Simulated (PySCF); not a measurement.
**CH7N2Si: g tensor and hyperfine couplings**

CH7N2Si (doublet state).
Z-matrix (Å and degrees, GFN2-xTB geometry), rows numbered from 1:
```
C 
Si  1  1.9103
N   2  1.7297  1  117.27
N   2  1.7386  1  105.65  3   113.65
H   1  1.0852  2  111.53  3  -176.11
H   1  1.0858  2  111.47  3    63.33
H   1  1.0888  2  109.98  3   -56.48
H   3  1.0120  2  117.68  1    74.76
H   3  1.0064  2  118.60  1   -61.92
H   4  1.0067  2  118.30  1    55.18
H   4  1.0070  2  117.38  1  -169.22
```

The hyperfine couplings belong to this conformer and change with its torsions.

Identity: `[Si](N)(C)N` [radical].

Theory: PySCF, UKS B3LYP, pcH-1 on C H N Si, non-relativistic, mean-field spin-orbit, GIAO. Isolated species at its GFN2-xTB geometry (one conformer only). Couplings are sensitive to structure, and on GFN2-xTB geometries they can be far from those on DFT ones, by a factor of two or more for some ions and for spin on atoms past the first row. The SCF solution wasn't tested for stability.

* g1, g2, g3: 2.00180, 2.00215, 2.00282
* g_iso: 2.00226
* Form of g: rhombic: the two nearest values differ by 33 % of g3 − g1
* ⟨S²⟩: 0.7516 (exact 0.7500)
* α and β electrons: 21, 20
* HOMO–LUMO gap, α and β orbitals: 5.55, 5.20 eV

Hyperfine couplings atom by atom, in MHz; T1 to T3 are the principal values of the dipolar part; ρ(0) is the spin density at the nucleus:

```json
{"atom": "C1", "isotope": "13C", "a_iso": "115.6", "of which spin–orbit": "0.0", "T1": "-9.8", "T2": "-9.2", "T3": "19.0", "Mulliken spin population": "0.07", "ρ(0) (bohr⁻³)": "0.1028"}
{"atom": "Si2", "isotope": "29Si", "a_iso": "-601.4", "of which spin–orbit": "0.8", "T1": "-131.9", "T2": "64.4", "T3": "67.5", "Mulliken spin population": "0.78", "ρ(0) (bohr⁻³)": "0.6776"}
{"atom": "N3", "isotope": "14N", "a_iso": "46.3", "of which spin–orbit": "0.0", "T1": "-2.1", "T2": "-1.8", "T3": "3.9", "Mulliken spin population": "0.02", "ρ(0) (bohr⁻³)": "0.1432"}
{"atom": "N4", "isotope": "14N", "a_iso": "3.3", "of which spin–orbit": "0.0", "T1": "-6.8", "T2": "-6.6", "T3": "13.5", "Mulliken spin population": "0.10", "ρ(0) (bohr⁻³)": "0.0103"}
{"atom": "H5", "isotope": "1H", "a_iso": "-7.3", "of which spin–orbit": "0.0", "T1": "-6.2", "T2": "-2.7", "T3": "9.0", "Mulliken spin population": "-0.01", "ρ(0) (bohr⁻³)": "-0.0016"}
{"atom": "H6", "isotope": "1H", "a_iso": "-6.0", "of which spin–orbit": "0.0", "T1": "-6.6", "T2": "-2.9", "T3": "9.5", "Mulliken spin population": "-0.01", "ρ(0) (bohr⁻³)": "-0.0013"}
{"atom": "H7", "isotope": "1H", "a_iso": "37.0", "of which spin–orbit": "0.0", "T1": "-5.8", "T2": "-0.8", "T3": "6.6", "Mulliken spin population": "0.03", "ρ(0) (bohr⁻³)": "0.0083"}
{"atom": "H8", "isotope": "1H", "a_iso": "47.0", "of which spin–orbit": "0.0", "T1": "-3.7", "T2": "-1.7", "T3": "5.4", "Mulliken spin population": "0.03", "ρ(0) (bohr⁻³)": "0.0105"}
{"atom": "H9", "isotope": "1H", "a_iso": "-3.8", "of which spin–orbit": "0.0", "T1": "-5.3", "T2": "-2.6", "T3": "7.9", "Mulliken spin population": "0.00", "ρ(0) (bohr⁻³)": "-0.0009"}
{"atom": "H10", "isotope": "1H", "a_iso": "-7.4", "of which spin–orbit": "0.0", "T1": "-8.6", "T2": "-2.8", "T3": "11.4", "Mulliken spin population": "0.00", "ρ(0) (bohr⁻³)": "-0.0017"}
{"atom": "H11", "isotope": "1H", "a_iso": "-8.3", "of which spin–orbit": "0.0", "T1": "-8.8", "T2": "-2.6", "T3": "11.4", "Mulliken spin population": "0.00", "ρ(0) (bohr⁻³)": "-0.0019"}
```

Largest spin populations (Mulliken): Si2 (+0.78), N4 (+0.10) and C1 (+0.07). No atom but Si2 exceeds +0.15. The angles at Si2 add up to 325.6°, so it is pyramidal.

Axes: g1 points within 14° of the N4–H11 bond.

Under fast tumbling the dipolar parts average out, and these isotropic splittings remain: 2 × 14N (N3/N4, I = 1, 5 lines) with 0.89 mT, 3 × 1H (H5/H6/H7, I = 1/2, 4 lines) with 0.28 mT and 4 × 1H (H8/H9/H10/H11, I = 1/2, 5 lines) with 0.25 mT.

Class means assume fast exchange of nuclei equivalent by connectivity; if that motion is slow, each nucleus keeps its own coupling. The three 1H nuclei of mean +7.9 MHz run from -7.3 to 37.0 MHz in the frozen geometry. The 1H value of +6.9 MHz is a mean of couplings from -8.3 to 47.0 MHz in this one geometry, not an average over conformers. The 14N value of +24.8 MHz is a mean of couplings from 3.3 to 46.3 MHz in this one geometry, not an average over conformers.

The 13C coupling of C1 (115.6 MHz) shows only in satellite lines or after enrichment, since that isotope makes up about 1.07 % of natural carbon.

The 29Si coupling of Si2 (-601.4 MHz) shows only in satellite lines or after enrichment, since that isotope makes up about 4.7 % of natural silicon.

On Arm Neoverse V1, one thread, on a shared host, this took 22 s (grids of density and orbitals included) and 0.69 GiB of memory at its peak.
